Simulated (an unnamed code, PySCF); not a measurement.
Reaction R1 → P1 + P2, each structure at its B3LYP-D3(BJ)/def2-TZVP stationary point, reached from a drawn start (curvature not checked).
P1, CH4 (SMILES C) (charge 0, multiplicity 1, Z-matrix in Å and degrees):
```
C
H 1 1.0893
H 1 1.0893 2 109.47
H 1 1.0893 2 109.47 3 -120.00
H 1 1.0893 2 109.47 3 120.00
```
P2, CH2O (SMILES C=O) (charge 0, multiplicity 1):
```xyz
4

O      0.0000     0.0000     1.1930
C      0.0000     0.0000    -0.0059
H      0.0000     0.9388    -0.5935
H      0.0000    -0.9388    -0.5935
```
R1: C2H6O (SMILES COC), charge 0, multiplicity 1.

P less R. No zero-point or thermal terms.

Run with the unnamed code (Gaussian basis) for Hartree–Fock, density functionals and correlated methods; PySCF for the D3/D4 terms. Each number belongs to the level named beside it.

### Question
One of these levels gives 4.71 kcal/mol for the reaction energy. Which one is it?
A) PBE/def2-TZVPP
B) CAM-B3LYP/def2-TZVPP
C) revPBE-D4/def2-TZVPP
D) HF/cc-pVTZ

### Answer
B, CAM-B3LYP/def2-TZVPP. The others give 0.47 (HF/cc-pVTZ), 3.88 (PBE/def2-TZVPP), 3.30 (revPBE-D4/def2-TZVPP)

The unnamed code is a program for electronic structure.
